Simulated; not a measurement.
The multiplicity was assumed; other spin states weren't computed. def2 core potentials replace the inner electrons of Hf.

B3LYP has the VWN-RPA correlation part, as in Gaussian. 

## Hf2O4 started as a ring (charge 0, multiplicity 1)

Computed with B3LYP-D3(BJ)/def2-TZVP // r2SCAN-D4/def2-SVP.

- HOMO: -7.11 eV
- dipole moment: 0.00 D
- LUMO: -3.09 eV
- HOMO–LUMO gap: 4.02 eV
- vertical ionisation energy (Delta-SCF): 9.08 eV
- adiabatic ionisation energy (no zero-point term): 8.96 eV
- hole reorganisation energy (four-point): 9.97 kcal/mol
- vertical electron affinity (Delta-SCF): 1.65 eV
- adiabatic electron affinity (no zero-point term): 1.79 eV
- electron reorganisation energy (four-point): 0.171 eV
- total energy: -397.3718 Ha

```xyz
6

Hf     1.4829     0.0020    -0.1452
Hf    -1.4829    -0.0020     0.1452
O     -0.0014     1.3020     0.0033
O      0.0015    -1.3020    -0.0035
O      2.3370    -0.0011     1.4212
O     -2.3372     0.0012    -1.4210
```
Charge 0, spin multiplicity 1.
